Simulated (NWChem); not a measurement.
|  | SMILES | formula | geometry optimised at |
|---|---|---|---|
| A | OC[SiH2]O | CH6O2Si | PBE0/def2-SVP |
| B | [OH][Al]([OH])[Br] | AlH2O2Br | B3LYP/6-31G* (spherical d) |
| C | CC#C[SiH2]Cl | C3H5ClSi | PBE-D3(BJ)/def2-SVP |
| D | NC[SiH3] | CH7NSi | PBE0/def2-SVP |

Task: Rank by dipole moment, lowest first, as NWChem gives it at LC-BLYP (range parameter 0.33 per bohr)/def2-SVP. Flexible species stand in one conformer each, which need not be the lowest.

Result: B (0.94 D), D (1.70 D), C (2.71 D), A (3.09 D)
